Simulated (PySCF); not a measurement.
Isomers of [C8H13S]+.

All values: PBE0/pcSseg-1 (PySCF) at GFN2-xTB geometries, gas phase, one conformer each.

Question: Rank by LUMO energy, highest first.
A. `[CH:1]#[C:2][C@@:3]1([CH3:4])[CH2:5][CH2:6][S@+:7]([CH3:8])[CH2:9]1` (charge +1) with C2–C3–C5–C6 69°, C3–C5–C6–S7 40°, C5–C6–S7–C8 85°, C6–S7–C9–C3 -10°
B. `[CH:1]#[C:2][C@@H:3]1[CH2:4][C@H:5]([CH3:6])[CH2:7][S@+:8]1[CH3:9]` (charge +1) with C2–C3–C4–C5 -161°, C3–C4–C5–C6 171°, C4–C5–C7–S8 -38°, C5–C7–S8–C9 116°
C. `[CH3:1][C:2](=[S:3])[CH2:4][C+:5]1[CH2:6][CH2:7][CH2:8][CH2:9]1` (charge +1) with C1–C2–C4–C5 -149°, C2–C4–C5–C6 104°, C4–C5–C6–C7 -153°, C5–C6–C7–C8 -28°, C6–C7–C8–C9 32°, C7–C8–C9–C5 -24°
D. `[CH2:1]=[CH:2][C+:3]([CH3:4])/[CH:5]=[CH:6]\[S:7][CH2:8][CH3:9]` (charge +1) with C1–C2–C3–C4 -6°, C2–C3–C5–C6 -178°, C5–C6–S7–C8 177°, C6–S7–C8–C9 -75°

Answer: A (-4.75 eV), B (-5.16 eV), C (-7.56 eV), D (-7.72 eV).

Question: Rank by the highest IAO charge on any atom, lowest value first.
A. `[CH3:1][C:2](=[S:3])[CH2:4][C+:5]1[CH2:6][CH2:7][CH2:8][CH2:9]1` (charge +1) with C1–C2–C4–C5 -149°, C2–C4–C5–C6 104°, C4–C5–C6–C7 -153°, C5–C6–C7–C8 -28°, C6–C7–C8–C9 32°, C7–C8–C9–C5 -24°
B. `[CH:1]#[C:2][C@@H:3]1[CH2:4][C@H:5]([CH3:6])[CH2:7][S@+:8]1[CH3:9]` (charge +1) with C2–C3–C4–C5 -161°, C3–C4–C5–C6 171°, C4–C5–C7–S8 -38°, C5–C7–S8–C9 116°
C. `[CH:1]#[C:2][C@@:3]1([CH3:4])[CH2:5][CH2:6][S@+:7]([CH3:8])[CH2:9]1` (charge +1) with C2–C3–C5–C6 69°, C3–C5–C6–S7 40°, C5–C6–S7–C8 85°, C6–S7–C9–C3 -10°
D. `[CH2:1]=[CH:2][C+:3]([CH3:4])/[CH:5]=[CH:6]/[S:7][CH2:8][CH3:9]` (charge +1) with C1–C2–C3–C4 -1°, C2–C3–C5–C6 -179°, C5–C6–S7–C8 -179°, C6–S7–C8–C9 179°
E. `[CH3:1][S:2][C:3]1=[CH:4][CH+:5][C@H:6]([CH3:7])[CH2:8][CH2:9]1` (charge +1) with C1–S2–C3–C4 -177°, C3–C4–C5–C6 4°, C4–C5–C6–C7 147°, C5–C6–C8–C9 -50°, C6–C8–C9–C3 53°
F. `[CH2:1]=[CH:2][C+:3]([CH3:4])/[CH:5]=[CH:6]\[S:7][CH2:8][CH3:9]` (charge +1) with C1–C2–C3–C4 -6°, C2–C3–C5–C6 -178°, C5–C6–S7–C8 177°, C6–S7–C8–C9 -75°

Answer: A (+0.264 e), F (+0.396 e), D (+0.421 e), E (+0.452 e), B (+0.678 e), C (+0.707 e).

Question: Rank by HOMO–LUMO gap, lowest first.
A. `[CH:1]#[C:2][C@@H:3]1[CH2:4][C@H:5]([CH3:6])[CH2:7][S@+:8]1[CH3:9]` (charge +1) with C2–C3–C4–C5 -161°, C3–C4–C5–C6 171°, C4–C5–C7–S8 -38°, C5–C7–S8–C9 116°
B. `[CH3:1][C:2](=[S:3])[CH2:4][C+:5]1[CH2:6][CH2:7][CH2:8][CH2:9]1` (charge +1) with C1–C2–C4–C5 -149°, C2–C4–C5–C6 104°, C4–C5–C6–C7 -153°, C5–C6–C7–C8 -28°, C6–C7–C8–C9 32°, C7–C8–C9–C5 -24°
C. `[CH3:1][S:2][C:3]1=[CH:4][CH+:5][C@H:6]([CH3:7])[CH2:8][CH2:9]1` (charge +1) with C1–S2–C3–C4 -177°, C3–C4–C5–C6 4°, C4–C5–C6–C7 147°, C5–C6–C8–C9 -50°, C6–C8–C9–C3 53°
D. `[CH2:1]=[CH:2][C+:3]([CH3:4])/[CH:5]=[CH:6]/[S:7][CH2:8][CH3:9]` (charge +1) with C1–C2–C3–C4 -1°, C2–C3–C5–C6 -179°, C5–C6–S7–C8 -179°, C6–S7–C8–C9 179°

Answer: D (3.64 eV), B (3.79 eV), C (4.49 eV), A (7.01 eV).

All values together:

```json
{"SMILES": "C=C[C+](C)/C=C\\SCC", "HOMO (eV)": "-11.43", "LUMO (eV)": "-7.72", "lowest IAO charge (e)": "-0.438 (C)", "highest IAO charge (e)": "+0.396 (S)", "lowest Hirshfeld charge (e)": "-0.106 (C)", "highest Hirshfeld charge (e)": "+0.244 (S)"}
{"SMILES": "CC(=S)C[C+]1CCCC1", "HOMO (eV)": "-11.35", "LUMO (eV)": "-7.56", "lowest IAO charge (e)": "-0.431 (C)", "highest IAO charge (e)": "+0.264 (C)", "lowest Hirshfeld charge (e)": "-0.094 (C)", "highest Hirshfeld charge (e)": "+0.167 (C)"}
{"SMILES": "C=C[C+](C)/C=C/SCC", "HOMO (eV)": "-11.34", "LUMO (eV)": "-7.71", "lowest IAO charge (e)": "-0.439 (C)", "highest IAO charge (e)": "+0.421 (S)", "lowest Hirshfeld charge (e)": "-0.103 (C)", "highest Hirshfeld charge (e)": "+0.240 (S)"}
{"SMILES": "CSC1=C[CH+][C@H](C)CC1", "HOMO (eV)": "-12.10", "LUMO (eV)": "-7.61", "lowest IAO charge (e)": "-0.517 (C)", "highest IAO charge (e)": "+0.452 (S)", "lowest Hirshfeld charge (e)": "-0.100 (C)", "highest Hirshfeld charge (e)": "+0.254 (S)"}
{"SMILES": "C#C[C@@H]1C[C@H](C)C[S@+]1C", "HOMO (eV)": "-12.18", "LUMO (eV)": "-5.16", "lowest IAO charge (e)": "-0.511 (C)", "highest IAO charge (e)": "+0.678 (S)", "lowest Hirshfeld charge (e)": "-0.099 (C)", "highest Hirshfeld charge (e)": "+0.386 (S)"}
{"SMILES": "C#C[C@@]1(C)CC[S@+](C)C1", "HOMO (eV)": "-11.72", "LUMO (eV)": "-4.75", "lowest IAO charge (e)": "-0.515 (C)", "highest IAO charge (e)": "+0.707 (S)", "lowest Hirshfeld charge (e)": "-0.098 (C)", "highest Hirshfeld charge (e)": "+0.395 (S)"}
```

Conformers: `[CH2:1]=[CH:2][C+:3]([CH3:4])/[CH:5]=[CH:6]\[S:7][CH2:8][CH3:9]` (charge +1) with C1–C2–C3–C4 -6°, C2–C3–C5–C6 -178°, C5–C6–S7–C8 177°, C6–S7–C8–C9 -75°; `[CH3:1][C:2](=[S:3])[CH2:4][C+:5]1[CH2:6][CH2:7][CH2:8][CH2:9]1` (charge +1) with C1–C2–C4–C5 -149°, C2–C4–C5–C6 104°, C4–C5–C6–C7 -153°, C5–C6–C7–C8 -28°, C6–C7–C8–C9 32°, C7–C8–C9–C5 -24°; `[CH2:1]=[CH:2][C+:3]([CH3:4])/[CH:5]=[CH:6]/[S:7][CH2:8][CH3:9]` (charge +1) with C1–C2–C3–C4 -1°, C2–C3–C5–C6 -179°, C5–C6–S7–C8 -179°, C6–S7–C8–C9 179°; `[CH3:1][S:2][C:3]1=[CH:4][CH+:5][C@H:6]([CH3:7])[CH2:8][CH2:9]1` (charge +1) with C1–S2–C3–C4 -177°, C3–C4–C5–C6 4°, C4–C5–C6–C7 147°, C5–C6–C8–C9 -50°, C6–C8–C9–C3 53°; `[CH:1]#[C:2][C@@H:3]1[CH2:4][C@H:5]([CH3:6])[CH2:7][S@+:8]1[CH3:9]` (charge +1) with C2–C3–C4–C5 -161°, C3–C4–C5–C6 171°, C4–C5–C7–S8 -38°, C5–C7–S8–C9 116°; `[CH:1]#[C:2][C@@:3]1([CH3:4])[CH2:5][CH2:6][S@+:7]([CH3:8])[CH2:9]1` (charge +1) with C2–C3–C5–C6 69°, C3–C5–C6–S7 40°, C5–C6–S7–C8 85°, C6–S7–C9–C3 -10°.

Cost: 6 timed runs behind this (PBE0/pcSseg-1 NMR shielding; inputs of 22 atoms) took 70 s to 1.9 min of wall time each (median 83 s), on one thread of Intel Xeon at 2.7 GHz (where recorded). Some hosts were shared with other jobs, which can slow a run.
